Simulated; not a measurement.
Reactions of `FC#C[SeH]`.

Program: an electronic-structure code. Geometries: PBE0-D4/def2-TZVP. ΔE: electronic, gas phase. CBS: MP2 limit from def2 TZ/QZ plus the TZ coupled-cluster correction, frozen cores. This one scheme is used for every species. def2 core potentials past Kr. For Ge, In, Se, Sn outer-core shells are correlated without core-valence functions, which leaves a few kJ/mol of doubt a bond. Scalar relativity is left out up to krypton. One conformer a species, not always the lowest.

Order these by ΔE at CCSD(T)/CBS, lowest first. (Best estimate.)
A. `FC#C[SeH]` + `B[CH2][SnH2][CH3]` → `[CH3][SnH2][SeH]` + `BCC#CF`
B. `FC#C[SeH]` + `N[CH2][GeH3]` → `NC[SeH]` + `FC#[C][GeH3]`
C. `FC#C[SeH]` + `CBO` → `CB(O)[SeH]` + `C#CF`
D. `FC#C[SeH]` + H–F → `FC#CF` + H₂Se
E. `FC#C[SeH]` + H₂ → `C#C[SeH]` + H–F
F. `FC#C[SeH]` + `[F][InH][F]` → `[F][In]([F])[SeH]` + `C#CF`
G. `FC#C[SeH]` + `[F][Al]([F])[Cl]` → `[F][Al]([Cl])[SeH]` + `FC#CF`
H. `FC#C[SeH]` + `N=C[SiH3]` → `N=C([SiH3])[SeH]` + `C#CF`

E (-171.5 kJ/mol), F (-150.6 kJ/mol), C (-112.8 kJ/mol), A (-83.5 kJ/mol), B (-48.3 kJ/mol), H (-34.2 kJ/mol), D (+122.3 kJ/mol), G (+175.7 kJ/mol).

Largest T1 diagnostic: 0.017, for `[F][InH][F]`.

Wall-clock times of runs on species here (2 to 13 atoms): PBE0-D4/def2-TZVP relaxation (21 runs), 0.15 s to 2.1 min each; PBE0-D4/def2-TZVP vibrational analysis (19 runs), 0.15 s to 2.1 min each. They ran on 2 to 4 threads of various AMD EPYC, Arm Neoverse and Intel Xeon processors (where recorded). Some hosts were shared, and the program was a development build.
